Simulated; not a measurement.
Effect of the nuclear size on the californium ion Cf+, [Rn] 5f10 7s1. Calculated with a radial shooting solver on a logarithmic mesh with Libxc functionals: Dirac Kohn-Sham, BLYP, spin-unpolarised, spherical densities, finite nucleus; open shells fill j = l - 1/2 first; Fermi nuclear charge, rms radius 5.84 fm. The rms radius is varied about that value; shifts are against it.

\begin{tabular}{lrrrrrrrrr}
rms radius (fm) & total energy shift (eV) & density at nucleus (e/bohr^3) & 1s1/2 shift (meV) & 2s1/2 shift (meV) & 5p1/2 shift (meV) & 6s1/2 shift (meV) & 6p1/2 shift (meV) & 7s1/2 shift (meV) & 7p1/2 (empty) shift (meV) \\ \hline
5.1481 & -146 & 1.118e+07 & -55500 & -10000 & -14.3 & -34.2 & -1.27 & -3.02 & 0.360 \\
5.3293 & -109 & 1.092e+07 & -41300 & -7440 & -10.6 & -25.4 & -0.949 & -2.24 & 0.268 \\
5.8435 & 0 & 1.028e+07 & 0.000 & 0.000 & 0.000 & 0.000 & 0.000 & 0.000 & 0.000 \\
6.0188 & 37.9 & 1.008e+07 & 14400 & 2590 & 3.71 & 8.84 & 0.333 & 0.780 & -0.093 \\
6.7668 & 204 & 9.33e+06 & 77300 & 13900 & 20.0 & 47.5 & 1.80 & 4.19 & -0.499 \\
\end{tabular}

Slopes of the eigenvalues against <r^2> in GHz/fm^2, as finite differences over the two radii next to the reference (eigenvalue slopes, not the field-shift constants of lines): 1s1/2 1720000, 2s1/2 310000, 5p1/2 443, 6s1/2 1060, 6p1/2 39.6, 7s1/2 93.4, 7p1/2 (empty) -11.2.

Run times: 5 timed runs behind this needed 0.2 s of wall time each, on one thread (processor not recorded).
